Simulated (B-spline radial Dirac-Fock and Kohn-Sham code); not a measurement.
## Core and valence levels of Ac

System: neutral actinium in the configuration 1s2 2s2 2p6 3s2 3p6 3d10 4s2 4p6 4d10 4f14 5s2 5p6 5d10 6s2 6p6 6d1 7s2; nuclear rms radius 5.6697 fm (A = 227).

Calculated with a radial B-spline solver, using relaxed Dirac-Fock hole states (ΔSCF) with Breit and QED corrections and a finite nucleus. Electron correlation is not included. Energies are counted from the vacuum level.

All terms are in eV, carry their sign (relaxation lowers the binding energy) and add up to the binding energy; ⟨r⟩ is the mean radius of the orbital in the initial state.

```
  subshell  −ε (Koopmans)  relaxation    Breit      QED  binding energy  ⟨r⟩ (bohr)
    K (1s)       107516.5     -102.37  -427.59  -227.56        106758.9       0.014
   L1 (2s)        20009.9      -61.51   -52.01   -36.81         19859.5       0.059
L2 (2p1/2)        19244.8      -67.13   -86.09    -2.28         19089.3       0.048
L3 (2p3/2)        15990.9      -61.64   -47.14    -4.59         15877.5       0.058
   M1 (3s)         5070.1      -34.82   -10.03    -8.64          5016.6       0.154
M2 (3p1/2)         4724.1      -36.34   -17.07    -0.76          4670.0       0.146
M3 (3p3/2)         3973.0      -33.32    -8.64    -1.19          3929.8       0.163
M4 (3d3/2)         3422.6      -36.92    -7.42     0.65          3378.9       0.141
M5 (3d5/2)         3268.9      -35.91    -4.82     0.26          3228.4       0.146
   N1 (4s)         1303.8      -16.08    -2.16    -2.24          1283.4       0.337
N2 (4p1/2)         1148.6      -16.20    -3.83    -0.13          1128.4       0.337
N3 (4p3/2)          953.7      -14.61    -1.61    -0.25           937.2       0.371
N4 (4d3/2)          703.7      -14.80    -1.10     0.21           688.1       0.370
N5 (4d5/2)          667.3      -14.32    -0.49     0.11           652.6       0.381
N6 (4f5/2)          338.5      -14.93     0.15     0.18           323.9       0.375
N7 (4f7/2)          329.4      -14.67     0.41     0.15           315.3       0.381
   O1 (5s)          293.4       -6.56    -0.38    -0.50           286.0       0.719
O2 (5p1/2)          232.5       -6.32    -0.70     0.01           225.5       0.753
O3 (5p3/2)          188.9       -5.67    -0.21    -0.02           183.0       0.828
O4 (5d3/2)          96.66       -5.05    -0.05     0.07           91.63       0.945
O5 (5d5/2)          90.18       -4.86     0.05     0.05           85.42       0.974
   P1 (6s)          50.38       -2.17    -0.05    -0.09           48.07       1.626
P2 (6p1/2)          31.30       -2.00    -0.09     0.01           29.22       1.819
P3 (6p3/2)          23.85       -1.64    -0.01     0.01           22.20       2.049
 P4,5 (6d)           4.77       -0.52     0.01     0.01            4.28       3.556
   Q1 (7s)           5.19       -0.24     0.00    -0.01            4.93       4.602
```

For the deepest level, K (1s), the Breit terms make up -0.401 % of the binding energy, QED -0.213 % and orbital relaxation -0.096 %.

Spin-orbit splittings: 2p 3211.8 eV, 3p 740.2 eV, 3d 150.5 eV, 4p 191.2 eV, 4d 35.43 eV, 4f 8.58 eV, 5p 42.48 eV, 5d 6.21 eV.

Going to the tabulated ground configuration of the next ion removes an electron from P4,5 (6d), computed at 4.28 eV. NIST lists 5.380235 eV as the ionisation energy of this species (measured), +1.10 eV from the computed value. Where a p, d or f shell is open in either ion the computed value averages over both j values and all terms, while the table refers to the lowest levels; that difference holds spin-orbit splitting (largest in heavy or highly charged ions), term energies where several electrons share open shells, and correlation, and it can reach 10 % or more.
